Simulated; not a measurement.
The numbers below are computed, except where a source is named.
Species: Po41+. Configuration: [Kr] 4d7 (the NIST ground configuration).

Level of theory: scalar-relativistic Kohn-Sham, exchange-only LDA, spin-polarised, spherical densities, point nucleus; open shells are filled with parallel spins first (spin-orbit coupling, left out, can overturn this in heavy ions) (a radial shooting solver on a logarithmic mesh with Libxc functionals).

Energy parts (eV):
| part | energy |
|---|---|
| total | -574950.28 |
| kinetic | 658724.30 |
| electron-nucleus | -1357588.34 |
| Hartree | 132363.82 |
| exchange | -8450.05 |

Orbitals (lengths in bohr, moments of r in powers of bohr; r(max) is where P^2 peaks; r(90%) holds 90 % of the orbital's charge):
[
 {"orbital": "1s up", "occ.": "1", "eigenvalue (eV)": "-95042.69", "r(max)": "0.009478", "r(90%)": "0.0285", "<r>": "0.01554", "<r^4>": "3.135e-07"},
 {"orbital": "1s down", "occ.": "1", "eigenvalue (eV)": "-95042.52", "r(max)": "0.009478", "r(90%)": "0.0285", "<r>": "0.01554", "<r^4>": "3.135e-07"},
 {"orbital": "2s up", "occ.": "1", "eigenvalue (eV)": "-18656.69", "r(max)": "0.05527", "r(90%)": "0.102", "<r>": "0.06539", "<r^4>": "0.00004476"},
 {"orbital": "2s down", "occ.": "1", "eigenvalue (eV)": "-18652.93", "r(max)": "0.05526", "r(90%)": "0.102", "<r>": "0.06539", "<r^4>": "0.00004476"},
 {"orbital": "2p up", "occ.": "3", "eigenvalue (eV)": "-16184.43", "r(max)": "0.04624", "r(90%)": "0.0975", "<r>": "0.05969", "<r^4>": "0.00003777"},
 {"orbital": "2p down", "occ.": "3", "eigenvalue (eV)": "-16181.19", "r(max)": "0.04624", "r(90%)": "0.0975", "<r>": "0.05969", "<r^4>": "0.00003776"},
 {"orbital": "3s up", "occ.": "1", "eigenvalue (eV)": "-5883.198", "r(max)": "0.1554", "r(90%)": "0.246", "<r>": "0.1676", "<r^4>": "0.001544"},
 {"orbital": "3s down", "occ.": "1", "eigenvalue (eV)": "-5880.621", "r(max)": "0.1555", "r(90%)": "0.245", "<r>": "0.1676", "<r^4>": "0.001542"},
 {"orbital": "3p up", "occ.": "3", "eigenvalue (eV)": "-5177.321", "r(max)": "0.1559", "r(90%)": "0.253", "<r>": "0.1695", "<r^4>": "0.001720"},
 {"orbital": "3p down", "occ.": "3", "eigenvalue (eV)": "-5174.572", "r(max)": "0.1559", "r(90%)": "0.253", "<r>": "0.1695", "<r^4>": "0.001717"},
 {"orbital": "3d up", "occ.": "5", "eigenvalue (eV)": "-4491.253", "r(max)": "0.1269", "r(90%)": "0.237", "<r>": "0.1534", "<r^4>": "0.001295"},
 {"orbital": "3d down", "occ.": "5", "eigenvalue (eV)": "-4487.784", "r(max)": "0.1269", "r(90%)": "0.237", "<r>": "0.1533", "<r^4>": "0.001293"},
 {"orbital": "4s up", "occ.": "1", "eigenvalue (eV)": "-2562.598", "r(max)": "0.3354", "r(90%)": "0.487", "<r>": "0.3438", "<r^4>": "0.02463"},
 {"orbital": "4s down", "occ.": "1", "eigenvalue (eV)": "-2554.085", "r(max)": "0.3353", "r(90%)": "0.487", "<r>": "0.3438", "<r^4>": "0.02467"},
 {"orbital": "4p up", "occ.": "3", "eigenvalue (eV)": "-2307.963", "r(max)": "0.3496", "r(90%)": "0.512", "<r>": "0.3583", "<r^4>": "0.02981"},
 {"orbital": "4p down", "occ.": "3", "eigenvalue (eV)": "-2299.595", "r(max)": "0.3495", "r(90%)": "0.512", "<r>": "0.3585", "<r^4>": "0.02989"},
 {"orbital": "4d up", "occ.": "5", "eigenvalue (eV)": "-2039.173", "r(max)": "0.3450", "r(90%)": "0.522", "<r>": "0.3583", "<r^4>": "0.03157"},
 {"orbital": "4d down", "occ.": "2", "eigenvalue (eV)": "-2030.775", "r(max)": "0.3449", "r(90%)": "0.523", "<r>": "0.3586", "<r^4>": "0.03169"}
]

The highest occupied level is 4d down at -2030.8 eV. The density falls to 0.001 e/bohr^3 at r = 0.99 bohr. For comparison, the ionisation energy in NIST's Atomic Spectra Database is 2052 eV (theoretical). In exact Kohn-Sham theory the highest level is minus the ionisation energy; the functional's error, spin-orbit coupling or QED terms that a run lacks, the filling of open shells and the uncertainty of a tabulated value can all part the two. Summed over all electrons, <r^2> = 2.741 bohr^2, which gives a Langevin (diamagnetic) susceptibility term of -2.17 x 10^-6 cm^3/mol.

Time and hardware: the calculation behind this took 0.2 s of wall time on one thread (processor not recorded).
